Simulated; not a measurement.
Q: The table gives one normalised radial function P(r) = r R(r) of Rn6+ in [Hg] (r in bohr). All-electron calculation, scalar-relativistic Kohn-Sham, PBEsol, spin-polarised, spherical densities, point nucleus. Program: a radial shooting solver on a logarithmic mesh with Libxc functionals.

r               P
0.0007777   0.0000
0.001037    0.0000
0.001384    0.0000
0.001845    0.0001
0.002461    0.0002
0.003309    0.0004
0.004413    0.0008
0.005886    0.0018
0.007851    0.0039
0.01047     0.0081
0.01397     0.0167
0.01863     0.0333
0.02484     0.0642
0.03314     0.1170
0.0442      0.1976
0.05942     0.3035
0.07925     0.3938
0.1057      0.3972
0.141       0.2263
0.188      -0.1297
0.2508     -0.4993
0.3345     -0.5704
0.4461     -0.1619
0.595       0.5281
0.7936      1.0423
1.059       1.0757
1.423       0.7205
1.898       0.3240
2.532       0.0900
3.377       0.0135
4.504       0.0009

Which n and l does it have? It may be an empty orbital.

A: n = 5, l = 2: the number of nodes gives n - l - 1 = 2, the rise at small r (about r^(l+1), flatter next to the nucleus through relativity) gives l, and the extent must fit the shell. The curve is that of 5d. 5d: eigenvalue -115.45 eV, 2 radial nodes at r = 0.171, 0.479 bohr, <r> = 1.05 bohr, 90 % of the charge inside 1.55 bohr.

Timing: the calculation behind this took 0.3 s on one thread (processor not recorded).
